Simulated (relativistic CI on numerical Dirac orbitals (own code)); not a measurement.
Level scheme of Bh LX

These numbers are calculated, not measured: Dirac-Coulomb-Breit CI, KLI orbitals optimised for each configuration, model QED, unscaled Slater integrals (own radial code, finite nucleus).

CI space (outside the closed core [Ar] 3d10): 4s²4p⁶4d¹⁰4f², 4s²4p⁶4d⁹4f³, 4s²4p⁵4d¹⁰4f³, 4s²4p⁶4d¹⁰4f5s, 4s²4p⁶4d¹⁰4f5p, 4s²4p⁶4d¹⁰5s², 4s4p⁶4d¹⁰4f³, 4s²4p⁶4d⁹4f²5s, 4s²4p⁶4d¹⁰5s5p, 4s²4p⁶4d¹⁰4f5d, 4s²4p⁶4d⁹4f²5p, 4s²4p⁶4d¹⁰4f5f, 4s²4p⁶4d¹⁰4f5g, 4s²4p⁶4d¹⁰5p5d, 4s²4p⁵4d¹⁰4f²5s, 4s²4p⁶4d¹⁰4f6s, 4s²4p⁶4d¹⁰4f6p, 4s²4p⁶4d¹⁰4f6d, 4s²4p⁶4d¹⁰4f6f, 4s4p⁶4d¹⁰4f5s², 4s²4p⁶4d¹⁰4f7s, 4s4p⁶4d¹⁰4f²5s, 4s²4p⁶4d¹⁰4f7p, 4s²4p⁶4d¹⁰5s5d, 4s²4p⁶4d⁹5s²5d, 4s²4p⁶4d¹⁰5p², 4s²4p⁶4d⁹5s5p², 4p⁶4d¹⁰4f⁴, 4p⁶4d⁹4f⁵, 4p⁵4d¹⁰4f⁵, 4p⁶4d⁹4f⁴5s, 4s²4p⁶4d¹⁰5d², 4s²4p⁶4d⁹5s5d², 4p⁶4d¹⁰4f²5s², 4p⁶4d⁹4f³5s², 4p⁵4d¹⁰4f³5s², 4p⁶4d¹⁰4f5s²5p. Double excitations out of closed p, d and f shells are left out; levels of such configurations are missing from the list, as are those of other unlisted configurations, and high levels can miss mixing partners. These lack a partner that the ground configuration has and come out too high: 4s²4p⁶4d⁹4f²5p, 4s²4p⁵4d¹⁰4f²5s.

The lowest level is 4s²4p⁶4d¹⁰4f² ³H4, with 78 % of that term; Hund's rules for 4s²4p⁶4d¹⁰4f² give ³H with J = 4, in agreement.

```
No.  Configuration  Term  J   E (eV)    %  Next component (%)
  1  4s²4p⁶4d¹⁰4f²    ³H  4    0.000   78               19 ¹G
  2  4s²4p⁶4d¹⁰4f²    ³F  2    6.197   65               30 ¹D
  3  4s²4p⁶4d¹⁰4f²    ³P  0   22.522   70               30 ¹S
  4  4s²4p⁶4d¹⁰4f²    ³H  5   34.803  100                    
  5  4s²4p⁶4d¹⁰4f²    ¹G  4   37.842   43               39 ³F
  6  4s²4p⁶4d¹⁰4f²    ³F  3   38.375  100                    
  7  4s²4p⁶4d¹⁰4f²    ¹I  6   45.673   71               29 ³H
  8  4s²4p⁶4d¹⁰4f²    ³P  2   46.200   51               26 ³F
  9  4s²4p⁶4d¹⁰4f²    ³P  1   50.807  100                    
 10  4s²4p⁶4d¹⁰4f²    ³H  6   73.407   71               29 ¹I
 11  4s²4p⁶4d¹⁰4f²    ³F  4   74.252   59               38 ¹G
 12  4s²4p⁶4d¹⁰4f²    ¹D  2   83.231   48               44 ³P
 13  4s²4p⁶4d¹⁰4f²    ¹S  0   99.741   70               30 ³P
 14    4d⁹4f³(4I°)   ⁵H°  4  367.066   23              22 ³G°
 15    4d⁹4f³(4I°)   ⁵H°  3  368.483   36              24 ³G°
 16    4d⁹4f³(4I°)   ⁵G°  2  369.649   65              30 ³F°
 17    4d⁹4f³(2H°)   ³H°  5  370.514   22              20 ³I°
 18    4d⁹4f³(4I°)   ³L°  7  373.198   34              21 ³K°
 19    4d⁹4f³(4I°)   ³K°  6  373.301   25              22 ³I°
 20    4d⁹4f³(2D°)   ³D°  2  374.340   29              18 ³P°
 21    4d⁹4f³(2D°)   ³P°  1  376.787   26              22 ⁵D°
 22    4d⁹4f³(2D°)   ³G°  4  379.157   27              18 ³F°
 23    4d⁹4f³(2D°)   ³F°  3  381.500   25              23 ³D°
 24    4d⁹4f³(4G°)   ⁵D°  0  384.489   51              44 ³P°
 25    4d⁹4f³(2F°)   ³F°  3  390.021   23              19 ⁵G°
 26    4d⁹4f³(2F°)   ³H°  5  390.877   25              17 ³I°
 27    4d⁹4f³(2F°)   ³P°  1  392.159   23              21 ⁵D°
 28    4d⁹4f³(2F°)   ³D°  2  393.640   22              16 ⁵F°
 29    4d⁹4f³(2F°)   ³G°  4  394.752   22              19 ³H°
 30    4d⁹4f³(4I°)   ⁵H°  5  399.518   39              17 ⁵G°
```

Energies count from the lowest computed level; ° marks odd parity. Percentages are summed over parent terms; the parents shown are those of the largest component, closed shells are left out there.

The mean weight of the leading LS term, summed over parents, in these 30 levels is 48 %, and that of the leading jj configuration (from the same eigenvectors) 97 %, so jj coupling describes them better and the LS labels are nominal.

At this charge energies of transitions that change n are usually good to better than 1 %, and those within a shell (Δn = 0) to a few per cent.

LS names give the leading component of a level, which can be under half, so a name can repeat, a term be missing and a line seem to break the LS rules.

Time and hardware: the calculation behind this took 10 s on one thread of Arm Neoverse V2. The host was shared with other jobs.
